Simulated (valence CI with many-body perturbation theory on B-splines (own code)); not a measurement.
# Level structure of Md LXXI

Method: relativistic CI+MBPT: three valence electrons over a frozen Dirac-Fock core [Ar] 3d10, radial functions for each j: 11 s, 11 p, 10 d, 8 f, 5 g, 2 h, with the one-electron correlation potential Σ1 (screened to all orders), the two-electron term Σ2, the three-electron term Σ3, Breit, model QED; selected single and double excitations, second order for the rest, scaled by the run's own slope (own B-spline code, finite nucleus).

No measured spectrum was set against this ion. As an estimate, large intervals hold to a few tenths of a per cent, small ones and those within an open d or f shell to about a per cent.

Levels 1 to 45 of 183, with energies above the lowest level, (4s^2 4p1/2) J=1/2. "Leading %" is the weight of the configuration and term that name the level; weights of strongly mixed levels are sums over their largest components and can fall short. In the jj column 3d3/2^4 stands for four electrons in 3d with j = 3/2. Lifetimes count E1, E2, E3, M1 and M2 decay at the calculated energies, and are blank where another channel may lead or the interval is too uncertain; long ones can be off by a factor of two.

```csv
No.,Configuration,Term,J,E (eV),Leading %,Second component,Lifetime,Leading jj
1,4s²4p,²P°,1/2,0.0,100,,,4s^2 4p1/2 (100 %)
2,4s4p²,⁴P,1/2,176.4,48,32 % 4s4p² ²S,10.5 ps,4s 4p1/2^2 (100 %)
3,4s²4p,²P°,3/2,529.6,100,,517 ps,4s^2 4p3/2 (100 %)
4,4s4p²,⁴P,3/2,683.2,88,10 % 4s4p² ²D,9.22 ps,4s 4p1/2 4p3/2 (100 %)
5,4s4p²,²D,5/2,697.1,64,35 % 4s4p² ⁴P,24.5 ps,4s 4p1/2 4p3/2 (99 %)
6,4s4p²,²D,3/2,714.8,56,37 % 4s4p² ²P,156 fs,4s 4p1/2 4p3/2 (95 %)
7,4s4p²,²P,1/2,717.6,68,32 % 4s4p² ⁴P,89.3 fs,4s 4p1/2 4p3/2 (100 %)
8,4s²4d,²D,3/2,793.4,95,,66.7 fs,4s^2 4d3/2 (95 %)
9,4p³,²P°,3/2,890.0,46,26 % 4p³ ²D°,221 fs,4p1/2^2 4p3/2 (94 %)
10,4s²4d,²D,5/2,894.2,99,,741 fs,4s^2 4d5/2 (99 %)
11,4s4p4d,⁴F°,3/2,933.6,76,18 % 4s4p4d ²D°,2.08 ps,4s 4p1/2 4d3/2 (98 %)
12,4s4p4d,⁴F°,5/2,947.0,39,35 % 4s4p4d ²F°,9.51 ps,4s 4p1/2 4d3/2 (99 %)
13,4s4p4d,⁴D°,1/2,967.2,54,40 % 4s4p4d ²P°,72.0 fs,4s 4p1/2 4d3/2 (100 %)
14,4s4p4d,²P°,3/2,971.4,31,28 % 4s4p4d ⁴D°,59.3 fs,4s 4p1/2 4d3/2 (96 %)
15,4s4p4d,⁴P°,5/2,1049.6,39,31 % 4s4p4d ⁴D°,766 fs,4s 4p1/2 4d5/2 (100 %)
16,4s4p4d,²F°,7/2,1060.5,40,37 % 4s4p4d ⁴F°,898 fs,4s 4p1/2 4d5/2 (99 %)
17,4s4p4d,²F°,5/2,1069.6,51,23 % 4s4p4d ²D°,812 fs,4s 4p1/2 4d5/2 (99 %)
18,4s4p4d,²P°,3/2,1072.0,39,32 % 4s4p4d ²D°,508 fs,4s 4p1/2 4d5/2 (97 %)
19,4p²4d,²D,3/2,1135.4,43,32 % 4p²4d ⁴F,3.03 ps,4p1/2^2 4d3/2 (99 %)
20,4s²4f,²F°,5/2,1160.5,99,,1.17 ps,4s^2 4f5/2 (99 %)
21,4s²4f,²F°,7/2,1193.8,98,,1.80 ps,4s^2 4f7/2 (98 %)
22,4s4p²,⁴P,5/2,1220.1,64,36 % 4s4p² ²D,356 fs,4s 4p3/2^2 (99 %)
23,4s4p²,²S,1/2,1246.4,67,20 % 4s4p² ⁴P,125 fs,4s 4p3/2^2 (100 %)
24,4p²4d,²D,5/2,1249.3,35,18 % 4p²4d ⁴D,782 fs,4p1/2^2 4d5/2 (97 %)
25,4s4p²,²P,3/2,1251.0,58,32 % 4s4p² ²D,60.8 fs,4s 4p3/2^2 (99 %)
26,4s4p4f,⁴G,5/2,1314.5,67,12 % 4s4p4f ⁴F,974 fs,4s 4p1/2 4f5/2 (99 %)
27,4s4p4f,⁴G,7/2,1325.8,38,28 % 4s4p4f ²G,1.08 ps,4s 4p1/2 4f5/2 (98 %)
28,4s4p4f,²D,5/2,1333.0,29,24 % 4s4p4f ²F,1.03 ps,4s 4p1/2 4f5/2 (98 %)
29,4s4p4f,⁴F,3/2,1333.8,48,40 % 4s4p4f ²D,834 fs,4s 4p1/2 4f5/2 (99 %)
30,4s4p4f,⁴D,7/2,1350.2,38,27 % 4s4p4f ⁴F,1.95 ps,4s 4p1/2 4f7/2 (99 %)
31,4s4p4f,²G,9/2,1361.8,41,32 % 4s4p4f ⁴G,2.12 ps,4s 4p1/2 4f7/2 (100 %)
32,4s4p4f,²G,7/2,1365.6,44,27 % 4s4p4f ²F,1.79 ps,4s 4p1/2 4f7/2 (99 %)
33,4s4p4f,²D,5/2,1368.0,42,30 % 4s4p4f ²F,1.40 ps,4s 4p1/2 4f7/2 (96 %)
34,4p³,⁴S°,3/2,1412.7,54,44 % 4p³ ²D°,67.3 fs,4p1/2 4p3/2^2 (98 %)
35,4p³,²D°,5/2,1414.5,92,,98.9 fs,4p1/2 4p3/2^2 (92 %)
36,4p³,²P°,1/2,1427.3,94,5 % 4s4p4d ²P°,83.8 fs,4p1/2 4p3/2^2 (94 %)
37,4s4p4d,⁴D°,3/2,1476.5,45,34 % 4s4p4d ⁴P°,88.5 fs,4s 4p3/2 4d3/2 (100 %)
38,4s4p4d,⁴P°,1/2,1476.8,83,15 % 4s4p4d ⁴D°,99.4 fs,4s 4p3/2 4d3/2 (99 %)
39,4s4p4d,⁴D°,5/2,1477.5,44,24 % 4s4p4d ⁴F°,76.1 fs,4s 4p3/2 4d3/2 (95 %)
40,4s4p4d,²F°,7/2,1483.5,43,43 % 4s4p4d ⁴F°,98.3 fs,4s 4p3/2 4d3/2 (98 %)
41,4s4p4d,²D°,3/2,1502.5,60,18 % 4s4p4d ⁴P°,47.4 fs,4s 4p3/2 4d3/2 (96 %)
42,4s4p4d,²F°,5/2,1509.4,64,16 % 4s4p4d ²D°,41.5 fs,4s 4p3/2 4d3/2 (96 %)
43,4s4p4d,²P°,1/2,1511.4,69,23 % 4s4p4d ⁴D°,41.1 fs,4s 4p3/2 4d3/2 (95 %)
44,4p²4f,²F°,5/2,1513.9,41,30 % 4p²4f ⁴G°,769 fs,4p1/2^2 4f5/2 (99 %)
45,4p²4f,²F°,7/2,1549.6,37,17 % 4p²4f ⁴F°,1.41 ps,4p1/2^2 4f7/2 (99 %)
```

The ionisation energy to 4s² ¹S0 of the next ion comes out as 5683.8 eV (NIST: 5680 ± 60 eV (theoretical)). All 183 levels together are meant to be complete up to 2284.0 eV.

Run time: the run behind this needed 3 min on one thread of Arm Neoverse N1. The host was shared with other jobs.
